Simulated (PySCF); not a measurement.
Structure problem from calculated spectra and properties.

Formula: C8H21GaTe.

| Property | Result |
| --- | --- |
| Rotational structure | rotational constants A, B, C: 0.738, 0.450, 0.424 GHz [PBE0-D3(BJ)/def2-SVP] |
| Dipole | 3.50 D [PBE0/def2-SVPD] |
| 1H NMR | chemical shifts (computed TMS as zero) by class: 1.49 (6 H), 1.15 (9 H), 0.34 (6 H) ppm [GIAO B3LYP/pcSseg-1 (pcSseg-2 on Ga, def2-TZVP on Te)] |
| UV, strongest line | among the 15 lowest singlet transitions: S12 at 6.29 eV (197 nm, f = 0.055) [TDDFT PBE0/def2-SVPD] |
| Polarisability | 171.9 au [PBE0/def2-SVPD] |
| 13C NMR | chemical shifts (computed TMS as zero) by class: 15.8 (3 C), 6.5 (3 C), 5.4 (2 C) ppm [GIAO B3LYP/pcSseg-1 (pcSseg-2 on Ga, def2-TZVP on Te)] |
| NMR, other nuclei | isotropic shieldings of nuclei other than C and H, by class: 1283 (1 Ga) ppm [GIAO B3LYP/pcSseg-1 (pcSseg-2 on Ga, def2-TZVP on Te)] |
| UV, first state | lowest singlet excitation: 4.33 eV (287 nm, f = 0.000) [TDDFT PBE0/def2-SVPD] |
| Triplet | lowest triplet excitation (Tamm–Dancoff): 3.90 eV [TDA PBE0/def2-SVPD] |

The electronic properties come from PySCF, for the isolated species, density fitting. Levels stand in brackets. One conformer (not necessarily the lowest) at the PBE0-D3(BJ)/def2-SVP geometry, without solvent, vibrations or thermal averaging. Atoms past krypton carry effective core potentials; spin–orbit coupling is left out. NMR values are class means; diastereotopic atoms form classes of their own.

Problem. What is the compound? Reason from the data.

Solution. 8 carbons fall into 3 classes; from least to most shielded: carbon bonded to C and 3 H (15.8 ppm, 3 C, up to 7.9 ppm apart in this geometry), carbon bonded to C, Ga and 2 H (6.5 ppm, 3 C, up to 2.0 ppm apart in this geometry), carbon bonded to Te and 3 H (5.4 ppm, 2 C). Hydrogen classes from least to most shielded: 6 H on 2 like atoms (carbon bonded to Te and 3 H) (1.49 ppm, a mean of values up to 0.6 ppm apart in this geometry), 9 H on 3 like atoms (carbon bonded to C and 3 H) (1.15 ppm, a mean of values up to 1.1 ppm apart in this geometry), 6 H on 3 like atoms (carbon bonded to C, Ga and 2 H) (0.34 ppm). The other shieldings belong to: 1283 ppm, gallium bonded to 3 C and Te. The optimised geometry has point group C1 and is an asymmetric top. Structure: `C[CH2][Ga]([CH2]C)([CH2]C)<-[Te](C)C` (Ga(TeMe2)Et3). The assignments are read from this structure; whether some other isomer fits the data as well wasn't checked. NMR values of atoms bound to Ga and Te lack the spin–orbit term that these neighbours bring.

Run times: 3 timed runs behind this (inputs of 31 atoms) needed 53 s to 4.5 min of wall time each, on 2 threads of AMD EPYC 9R45. Among them: TDDFT PBE0/def2-SVPD, 1.7 min; PBE0-D3(BJ)/def2-SVP geometry optimisation, 4.5 min. This isn't a like-for-like benchmark. The hosts were shared, so the times are rough.
